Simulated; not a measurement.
Cost and result up the ladder for fac-MoBr3(NCMe)3 (C₆H₉Br₃MoN₃) (22 atoms). Charge 0, multiplicity 4. Geometry: PBE-D4/def2-SVP.

```tsv
atom	x (Å)	y (Å)	z (Å)
Br1	-0.505	0.808	3.522
Br2	-1.500	-2.538	2.152
Br3	2.129	-1.645	2.468
C4	0.690	-2.389	-1.157
C5	1.007	-3.291	-2.246
C6	1.939	1.845	0.570
C7	2.841	2.946	0.295
C8	-2.633	0.714	0.168
C9	-3.883	1.279	-0.300
Mo10	0.024	-0.627	1.511
N11	0.441	-1.699	-0.242
N12	1.226	0.955	0.842
N13	-1.646	0.246	0.591
H14	0.263	-4.112	-2.289
H15	2.011	-3.736	-2.090
H16	1.004	-2.758	-3.219
H17	3.893	2.610	0.395
H18	2.665	3.769	1.017
H19	2.690	3.337	-0.732
H20	-4.164	2.152	0.325
H21	-4.692	0.523	-0.228
H22	-3.801	1.610	-1.355
```

The program on 2 threads of AMD EPYC 7R13 on a shared host and a share (18 GiB) of an NVIDIA H100 80GB HBM3. Times are rough, and most runs start from the orbitals of an earlier one. PBE0-D4/def2-TZVP serves as the yardstick here, not as an exact answer. Differences are given only for rows in sets of like size (and for xTB, whose basis is part of the method), since another set adds its own error. Binding counts from free atoms at the same level (Br doublet, C triplet, Mo septet, N quartet, H doublet; other spins of the atoms weren't run), without zero-point energy or a counterpoise term.

In the def2 sets Mo takes a core potential; there is no spin–orbit coupling. Single mean-field runs in def2-TZVP are fitted with def2-universal-jkfit. No other spin state of charge 0 was run. Another isomer (quartet) lies 0.27 eV lower at PBE0-D4/def2-TZVP; other spin states weren't run for this one.

Run but left out: MP2/def2-TZVP (⟨S²⟩ 4.00, where a pure state has 3.75).

| level | functions | wall time |
| --- | --- | --- |
| PBE-D4/def2-SVP | 298 | 3.4 s |
| PBE0-D4/def2-SVP | 298 | 4 s |
| PBE0-D4/def2-TZVP | 517 | 4.3 s |
| r2SCAN-D4/def2-TZVP | 517 | 5.5 s |
| PBE-D4/def2-TZVP (with forces) | 517 | 5.5 s |
| r2SCANh-D4/def2-TZVP | 517 | 6 s |

Problem. Estimate what each level gives for the binding energy per atom (eV).

Solution. 
| level | binding energy per atom (eV) | difference from PBE0-D4/def2-TZVP (eV) |
| --- | --- | --- |
| PBE-D4/def2-SVP | 4.45 | – |
| PBE0-D4/def2-SVP | 4.30 | – |
| PBE0-D4/def2-TZVP | 4.25 | 0.00 |
| r2SCAN-D4/def2-TZVP | 4.23 | -0.02 |
| PBE-D4/def2-TZVP (with forces) | 4.40 | 0.15 |
| r2SCANh-D4/def2-TZVP | 4.18 | -0.07 |
